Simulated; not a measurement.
`F[SiH](F)N[SiH](Cl)Cl` + `C=C[SiH2]O` → `C=C[SiH2]O[SiH](F)F` + `N[SiH](Cl)Cl`  (ligand exchange at the Si–N bond)

Computed with an electronic-structure code on PBE0-D4/def2-TZVP structures; ΔE is electronic, products minus reactants. CCSD(T)/CBS adds triple-zeta CCSD(T) − MP2 to the extrapolated MP2 energy (def2 sets, frozen cores). Functionals use def2-TZVPP. B3LYP here is the variant with VWN-RPA as its local correlation; programs differ in this. One conformer a species, not always the lowest.

```
             level  ΔE (kJ/mol)
           ωB97M-V        -63.4
             B3LYP        -70.0
SCS-MP2/def2-QZVPP        -66.8
      HF/CBS(def2)        -81.1
```

**Question.** What does CCSD(T)/CBS give? (Best estimate.)

**Answer.** The program gave: -65.0 kJ/mol. The listed levels differ from it by 1.6, -5.0, -1.8, -16.1 kJ/mol.

Largest T1 diagnostic among the species: 0.012.

In def2-TZVPP, CCSD(T) changes the Hartree–Fock value by +15.3 kJ/mol (the triples alone add +2.5 kJ/mol) and MP2 changes it by +16.3 kJ/mol.

CCSD(T)/CBS has its own doubt, a few kJ/mol and more with outer-core shells, so smaller differences from it don't rank the levels.

Wall times of runs on species here: PBE0-D4/def2-TZVP vibrational analysis (2 runs), 90 s to 4 min each. They ran on 2 threads of AMD EPYC 7R13 (where recorded). Some shared hosts; development build.
